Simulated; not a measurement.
The einsteinium ion Es27+, configuration [Xe] 4f14 5d4.

All-electron calculation, scalar-relativistic Kohn-Sham, PBE, spin-unpolarised, spherical densities, finite nucleus; Fermi nuclear charge, rms radius 5.85 fm (estimated from 0.836 A^(1/3) + 0.57 fm). Program: a radial shooting solver on a logarithmic mesh with Libxc functionals.

Energy parts (Ry):
part                        energy
total                  -67010.9714
kinetic                 81554.0449
electron-nucleus      -168202.1593
Hartree                 20657.4436
exchange-correlation    -1020.3006

Orbitals (lengths in bohr, moments of r in powers of bohr; r(max) is where P^2 peaks):
orbital	occ.	eigenvalue (Ry)	r(max)
1s	2	-10269.35	0.007065
2s	2	-2019.900	0.04297
2p	6	-1641.756	0.03756
3s	2	-561.1521	0.1222
3p	6	-457.8608	0.1269
3d	10	-378.2184	0.1041
4s	2	-186.6937	0.2706
4p	6	-152.8436	0.2926
4d	10	-122.3743	0.2945
4f	14	-91.55388	0.2511
5s	2	-79.67990	0.5420
5p	6	-67.88907	0.5977
5d	4	-56.27127	0.6464
6s	0	-43.90567	0.9739
6p	0	-38.81722	1.072

The highest occupied level is 5d at -765.61 eV. Summed over all electrons, <r^2> = 9.028 bohr^2, which gives a Langevin (diamagnetic) susceptibility term of -7.15 x 10^-6 cm^3/mol. The electron density at the nucleus is 1.256e+07 e/bohr^3 (large components only).

The run behind this needed 0.15 s of wall time on one thread (processor not recorded).
